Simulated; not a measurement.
Someone proposes this structure and relaxes it. TiCl4, multiplicity 1.

```xyz
5

Ti    -0.0134    -0.0148    -0.0025
Cl     1.7110    -0.5361    -1.1602
Cl     0.5898     0.4865     1.9608
Cl    -0.9171     1.6783    -0.8716
Cl    -1.3704    -1.6139     0.0735
```
Charge 0, spin multiplicity 1.

The numbers are results of PBE0/def2-TZVP, unrestricted as run, not measurements.

After 4 energy evaluations the energy has fallen by 2.59 kcal/mol and the intended bonds are there, in a shape that is tetrahedral. The end point (Td): minimum.

Final geometry:
```xyz
5

Ti     0.0000     0.0000     0.0000
Cl     1.7317    -0.5596    -1.1697
Cl     0.6185     0.4934     2.0134
Cl    -0.9550     1.7185    -0.9024
Cl    -1.3952    -1.6522     0.0587
```

No other multiplicity that converged ends lower. At the end point <S²> = 0.00. Bonds are judged by distance (1.2 times the sum of covalent radii, 1.32 for bridging hydrogen, 1.5 where pieces are held stiffly; atoms across a flat four-ring of two O, N, S or halogen bridges, and doubly bridged s-block atoms, are not joined).
